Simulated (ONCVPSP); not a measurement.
## Am, ONCV: configuration errors across variants

ONCVPSP 4.0.1 input, shortened (lines: element, Z, core and valence counts, functional; n l f; lmax; l rc ep ncon nbas qcut; lloc lpopt rc5 dvloc0; l nproj debl; icmod fcfact rcfact), LDA (Perdew-Zunger), scalar-relativistic:

```
  Am 95.00   14    4        3      upf
    1    0    2.00
    2    0    2.00
    2    1    6.00
    3    0    2.00
    3    1    6.00
    3    2   10.00
    4    0    2.00
    4    1    6.00
    4    2   10.00
    4    3   14.00
    5    0    2.00
    5    1    6.00
    5    2   10.00
    6    0    2.00
    5    3    7.00
    6    1    6.00
    6    2    1.00
    7    0    1.00
    3
    0    2.60    0.00    3    7    2.40
    1    2.75    0.00    5    9    6.30
    2    4.00    0.00    4    8    4.10
    3    1.10    0.00    5    9   10.20
    3    5    1.10    0.00
    0    1    3.10
    1    2    1.50
    2    2    1.70
    3    0    1.70
    0    0.00    0.00
```

All-electron excitation energies from the reference (eV): (1) 5f7 6p6 6d0 7s2 -2.747; (2) 5f7 6p6 6d0 7s1 3.900; (3) 5f8 6p6 6d0 7s0 5.548.

2 further variants failed, have other tests or too few solved ones, and are left out.

A true bound ghost makes a file unfit for plane-wave use even where its test errors are small: the radial tests pick states by their node count and pass the ghost by.

Errors AE − PS in meV (a dash: test not solved or not reliable):

```tsv
change	(1)	(2)	(3)	bound ghosts	GHOST(+) flags above zero
base	+5.0	+1.6	-161	s, p	d
f: qcut 9	+5.1	+0.4	-140	s	p, d
f: qcut 11.1	+5.4	+3.9	-145	s, p	d
f: qcut 13.3	+5.6	+6.0	-144	s, p	d
f: qcut 15.4	+5.7	+6.9	-143	s, p	d
```

**Question.** Give the same row for: f: qcut 12.

**Answer.** +5.6, +5.0, -144; bound ghosts: s, p; GHOST(+) flags above zero: d.

Cost: 6 timed runs behind this needed 6.2 to 6.4 s of wall time each (median 6.3 s), on one thread (processor not recorded).
